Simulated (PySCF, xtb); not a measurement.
C4H4F2O2, SMILES C=C1OC(C(F)F)O1. The values are those of a single conformer.

Harmonic wavenumbers (cm⁻¹) from GFN2-xTB run with xtb at its own minimum, in rising order: 47, 94, 161, 327, 332, 387, 477, 528, 575, 686, 780, 804, 898, 1002, 1030, 1048, 1066, 1095, 1135, 1142, 1212, 1218, 1247, 1317, 1339, 1809, 2904, 2919, 3156, 3202.

Task: What does PBE-D3(BJ)/def2-SVP in PySCF give at its own minimum? (The exact figures need the calculation; the answer reports its results.)

Result: 75, 97, 171, 341, 347, 400, 492, 568, 619, 633, 694, 801, 860, 982, 998, 1071, 1106, 1111, 1130, 1131, 1263, 1288, 1326, 1332, 1402, 1763, 2977, 2998, 3132, 3243. Paired by order, the mean absolute difference is 35 cm⁻¹ and the zero-point energies are 48.5 and 49.1 kcal/mol.
